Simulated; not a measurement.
Question: Es4+, configuration [Rn] 5f9. Method: Dirac Kohn-Sham, Slater X-alpha with alpha = 0.701, spin-unpolarised, spherical densities, finite nucleus; open shells are shared between the two j in proportion to 2j + 1; Fermi nuclear charge, rms radius 5.85 fm (estimated from 0.836 A^(1/3) + 0.57 fm); computed with a radial shooting solver on a logarithmic mesh with Libxc functionals. Some entries of the table are withheld. Estimate them.

orbital     occ.  eigenvalue (hartree)  r(max) (bohr)
1s1/2          2             -5093.304       0.007072
2s1/2          2             -980.5721        0.04327
2p1/2          2             -949.8309        0.03012
2p3/2          4             -745.9174        0.04002
3s1/2          2             -254.5523            (1)
3p1/2          2                   (2)            (3)
3p3/2          4                   (4)            (5)
3d3/2          4             -169.2830         0.1011
3d5/2          6             -159.9985         0.1061
4s1/2          2             -68.78446         0.2719
4p1/2          2             -62.05457         0.2669
4p3/2          4             -49.09771         0.3039
4d3/2          4                   (6)         0.2905
4d5/2          6                   (7)         0.3007
4f5/2          6             -21.96279         0.2511
4f7/2          8             -21.32287         0.2555
5s1/2          2             -17.07432         0.5537
5p1/2          2             -14.29518         0.5648
5p3/2          4             -10.93927         0.6387
5d3/2          4              -6.84732         0.6767
5d5/2          6              -6.34611         0.6998
6s1/2          2                   (8)          1.152
6p1/2          2                   (9)          1.239
6p3/2          4                  (10)          1.434
5f5/2    3.85714              -1.85577         0.8268
5f7/2    5.14286              -1.78066         0.8430

Answer: 
(1) 3s1/2 r(max) (bohr): 0.1227
(2) 3p1/2 eigenvalue (hartree): -240.1139
(3) 3p1/2 r(max) (bohr): 0.1129
(4) 3p3/2 eigenvalue (hartree): -192.2248
(5) 3p3/2 r(max) (bohr): 0.1323
(6) 4d3/2 eigenvalue (hartree): -38.39607
(7) 4d5/2 eigenvalue (hartree): -36.08053
(8) 6s1/2 eigenvalue (hartree): -3.72897
(9) 6p1/2 eigenvalue (hartree): -2.86776
(10) 6p3/2 eigenvalue (hartree): -2.28299

The run behind this took 0.39 s (wall time) on one thread (processor not recorded).
